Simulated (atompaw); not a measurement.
boron: PAW (atompaw) pseudisation with PBEsol, non-relativistic reference atom.

Input for atompaw 4.2.0.5:

```
B 5
GGA-PBESOL loggrid 1500 logderivrange -3 5 201
2 2 0 0 0 0
2 1 1
0 0 0
c
v
v
1
2.55 2.55 1.70 2.50
y
4.35
n
y
2.4
n
custom polynom2 7 10 vanderbiltortho besselshape
2 1 ultrasoft
2.55
2.55
2.55
2.55
PWSCFOUT
UPFDX 0.0125d0 UPFXMIN -7.d0 UPFZMESH 5.d0
END
```

Command:

```bash
atompaw < B.input > B.log
```

The program printed (summary file):

```
Completed calculations for B (AE)

 Exchange-correlation type: GGA, Perdew-Burke-Ernzerhof modified (PBEsol)

 Radial integration grid is logarithmic
 r0 =   1.4561695E-03 h =   7.2808477E-03   n =      1500 rmax =   8.0000000E+01

 Non-relativistic calculation

 AEatom converged in  24 iterations
   nz     =   5.00
   delta  =       6.416904584501E-17

 All Electron Orbital energies:
  n  l      occupancy      energy
  1  0      2.0000000E+00 -1.3192799E+01
  2  0      2.0000000E+00 -6.8771718E-01
  2  1      1.0000000E+00 -2.6145204E-01

 Total energy
   Total                    :      -48.92441179464766

 ---
 Completed calculations for B (SC)

 Exchange-correlation type: GGA, Perdew-Burke-Ernzerhof modified (PBEsol)

 Radial integration grid is logarithmic
 r0 =   1.4561695E-03 h =   7.2808477E-03   n =      1500 rmax =   8.0000000E+01

 Non-relativistic calculation

 SCatom converged in   1 iterations
   nz     =   5.00
   delta  =       1.147255939063E-19

 Valence Electron Orbital energies:
  n  l      occupancy      energy
   2  0      2.0000000E+00 -6.8771718E-01
   2  1      1.0000000E+00 -2.6145204E-01

 Total energy
   Total                    :      -48.92441179468953
   Valence                  :      -10.68219886155374

 PAW parameters:
       lmax =            1
         rc =    2.5539313071266898
        irc =         1027
   rc_shape =    2.5539313071266898
    rc_vloc =    1.7107064170074839
    rc_core =    2.4987203152002535
   Vloc: Non norm-conserving form with l= 2;e=   1.0000E+00
   Projector type: improved polynomial pseudization + Vanderbilt ortho.
   Bessel compensation charge shape zeroed at rc

 Number of basis functions     4
 No.   n  nodes  l      Energy         Cp coeff         Occ
  1    2    1    0   -0.6877172E+00  0.4174028E+02  0.2000000E+01
  2  999    2    0    0.4350000E+01  0.3440349E+00  0.0000000E+00
  3    2    0    1   -0.2614520E+00  0.1314106E+02  0.1000000E+01
  4  999    1    1    0.2400000E+01 -0.1778395E+01  0.0000000E+00

 Eigenvalues of overlap operator (in the basis of projectors):
    1        1.65075915E-01
    2        1.29350533E+00
    3        2.04590389E+04
    4        3.17066247E+06

 Orbital leakage outside PAW augmentation regions
   orb  is_core?  %out_of_sphere
   1 0    T           0.00
   2 0    F          21.42
   2 1    F          34.19

 Summary of PAW energies
   Total valence energy     :    -10.68219879746781
   Smooth energy            :      0.74176510541416
   One center               :    -11.42396390288197
   Smooth kinetic           :      1.16165396760518
   Vloc energy              :     -0.42329349937868
   Smooth exch-corr         :     -0.88553123130400
   One-center xc            :     -6.42132170563562
```

The run took about 0.27 s on one core of a shared server CPU.
